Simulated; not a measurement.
W(CH)Me3 (C4H10W). The state is a triplet with charge 0. Geometry PBE-D4/def2-SVP, that of the neutral singlet; atoms count from 1.

| atom | x (Å) | y (Å) | z (Å) |
| --- | --- | --- | --- |
| W1 | 0.026 | -0.030 | -0.099 |
| C2 | 0.469 | -0.531 | -1.730 |
| H3 | 0.746 | -0.843 | -2.748 |
| C4 | -1.155 | 1.686 | -0.455 |
| H5 | -1.522 | 2.099 | 0.516 |
| H6 | -2.030 | 1.461 | -1.104 |
| H7 | -0.561 | 2.470 | -0.976 |
| C8 | 1.909 | 0.330 | 0.794 |
| H9 | 1.767 | 0.679 | 1.844 |
| H10 | 2.495 | 1.093 | 0.236 |
| H11 | 2.520 | -0.600 | 0.805 |
| C12 | -1.017 | -1.719 | 0.629 |
| H13 | -0.390 | -2.636 | 0.602 |
| H14 | -1.915 | -1.924 | 0.006 |
| H15 | -1.343 | -1.535 | 1.681 |

In the def2 sets W takes a core potential; there is no spin–orbit coupling. At PBE0-D4/def2-TZVP a singlet of charge 0 lies 2.71 eV below the triplet at the same geometry.

Q: Estimate the Mulliken populations from the PBE0/def2-TZVP orbitals of the program.

A: 
```csv
atom,charge (e),spin (α − β),d electrons
W1,1.08,1.15,4.03
C2,-0.41,0.83,–
H3,0.17,-0.03,–
C4,-0.75,0.00,–
H5,0.14,0.01,–
H6,0.15,0.02,–
H7,0.16,0.00,–
C8,-0.69,-0.05,–
H9,0.13,0.00,–
H10,0.15,0.02,–
H11,0.15,0.02,–
C12,-0.75,-0.01,–
H13,0.16,0.00,–
H14,0.15,0.02,–
H15,0.14,0.01,–
```
Mulliken values and Mayer orders depend strongly on the basis.

Q: Where does the spin sit?

A: Summed by element: W 1.15, C 0.77, H 0.08, of 2 unpaired in all. Largest on single atoms: W1 1.15, C2 0.83, C8 -0.05.

Q: And the Mayer bond orders between bonded heavy atoms (over 0.3)?

A: W1–C2 2.03 (1.76 Å); W1–C4 0.95 (2.11 Å); W1–C8 0.97 (2.11 Å); W1–C12 0.95 (2.11 Å).
